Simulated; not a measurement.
Consider the germylene loss: `F[Si]1([GeH3])CS1` → `F[SiH]1CS1` + `[GeH2]`.

Computed with an electronic-structure code on PBE0-D4/def2-TZVP structures; ΔE is electronic, products minus reactants. CCSD(T)/CBS is the MP2 limit (def2-TZVPP, def2-QZVPP) plus CCSD(T) − MP2 in def2-TZVPP, frozen cores. DFT in def2-TZVPP. B3LYP here is the variant with VWN-RPA as its local correlation; programs differ in this. For Ge outer-core shells are correlated without core-valence functions, which leaves a few kJ/mol of doubt a bond. Scalar relativity is left out up to krypton.

```json
{"level": "PBE-D4", "ΔE (kcal/mol)": "47.6", "difference from CCSD(T)/CBS": "1.8"}
{"level": "r2SCAN-D4", "ΔE (kcal/mol)": "49.7", "difference from CCSD(T)/CBS": "3.9"}
{"level": "PBE0-D4", "ΔE (kcal/mol)": "49.0", "difference from CCSD(T)/CBS": "3.2"}
{"level": "B3LYP-D4", "ΔE (kcal/mol)": "42.5", "difference from CCSD(T)/CBS": "-3.3"}
{"level": "ωB97X-V", "ΔE (kcal/mol)": "46.8", "difference from CCSD(T)/CBS": "1.0"}
{"level": "ωB97M-V", "ΔE (kcal/mol)": "43.3", "difference from CCSD(T)/CBS": "-2.5"}
{"level": "B2PLYP", "ΔE (kcal/mol)": "43.1", "difference from CCSD(T)/CBS": "-2.7"}
{"level": "PBE", "ΔE (kcal/mol)": "45.4", "difference from CCSD(T)/CBS": "-0.4"}
{"level": "r2SCAN", "ΔE (kcal/mol)": "49.1", "difference from CCSD(T)/CBS": "3.3"}
{"level": "PBE0", "ΔE (kcal/mol)": "47.0", "difference from CCSD(T)/CBS": "1.2"}
{"level": "B3LYP", "ΔE (kcal/mol)": "39.0", "difference from CCSD(T)/CBS": "-6.8"}
{"level": "HF/def2-TZVPP", "ΔE (kcal/mol)": "36.2", "difference from CCSD(T)/CBS": "-9.6"}
{"level": "MP2/def2-TZVPP", "ΔE (kcal/mol)": "49.8", "difference from CCSD(T)/CBS": "4.0"}
{"level": "SCS-MP2/def2-TZVPP", "ΔE (kcal/mol)": "45.6", "difference from CCSD(T)/CBS": "-0.2"}
{"level": "CCSD/def2-TZVPP", "ΔE (kcal/mol)": "44.8", "difference from CCSD(T)/CBS": "-1.0"}
{"level": "CCSD(T)/def2-TZVPP", "ΔE (kcal/mol)": "46.4", "difference from CCSD(T)/CBS": "0.6"}
{"level": "HF/def2-QZVPP", "ΔE (kcal/mol)": "35.8", "difference from CCSD(T)/CBS": "-10.0"}
{"level": "MP2/def2-QZVPP", "ΔE (kcal/mol)": "49.4", "difference from CCSD(T)/CBS": "3.6"}
{"level": "SCS-MP2/def2-QZVPP", "ΔE (kcal/mol)": "45.3", "difference from CCSD(T)/CBS": "-0.5"}
{"level": "HF/CBS(def2)", "ΔE (kcal/mol)": "35.8", "difference from CCSD(T)/CBS": "-10.0"}
{"level": "MP2/CBS(def2)", "ΔE (kcal/mol)": "49.3", "difference from CCSD(T)/CBS": "3.5"}
{"level": "CCSD/CBS(def2)", "ΔE (kcal/mol)": "44.2", "difference from CCSD(T)/CBS": "-1.6"}
{"level": "CCSD(T)/CBS", "ΔE (kcal/mol)": "45.8", "difference from CCSD(T)/CBS": "0"}
```

Largest T1 diagnostic among the species: 0.013.

The D4 term adds +3.5 kcal/mol with B3LYP and +1.9 kcal/mol with PBE0; it sums over pairs of atoms, weighted by their polarisabilities, and B3LYP, whose exchange is more repulsive, gets the larger term. From PBE to PBE0 (25 % exact exchange), in def2-TZVPP and without D4, ΔE moves by +1.6 kcal/mol. In def2-TZVPP, CCSD(T) changes the Hartree–Fock value by +10.2 kcal/mol (the triples alone add +1.6 kcal/mol) and MP2 changes it by +13.7 kcal/mol.

CCSD(T)/CBS has its own doubt, a few kJ/mol and more with outer-core shells, so smaller differences from it don't rank the levels.

Wall times of runs on species here (3 to 10 atoms): PBE-D4/def2-TZVPP single point (3 runs), 0.6 to 4.1 s each on 2 to 4 threads; r2SCAN-D4/def2-TZVPP single point (3 runs), 1.2 to 6.5 s each on 2 to 4 threads; wB97X-V/def2-TZVPP single point (3 runs), 1.4 to 9.5 s each on 2 to 4 threads; CCSD(T)/def2-QZVPP single point, 6.5 s on 2 threads; MP2/def2-QZVPP single point (2 runs), 10 to 23 s each on 2 to 4 threads; PBE0-D4/def2-TZVP vibrational analysis (2 runs), 3 s to 1.7 min each on 2 threads. They ran on AMD EPYC 9R45 or Intel Xeon Platinum 8259CL (where recorded). Some hosts were shared with other jobs. The program was a development build.
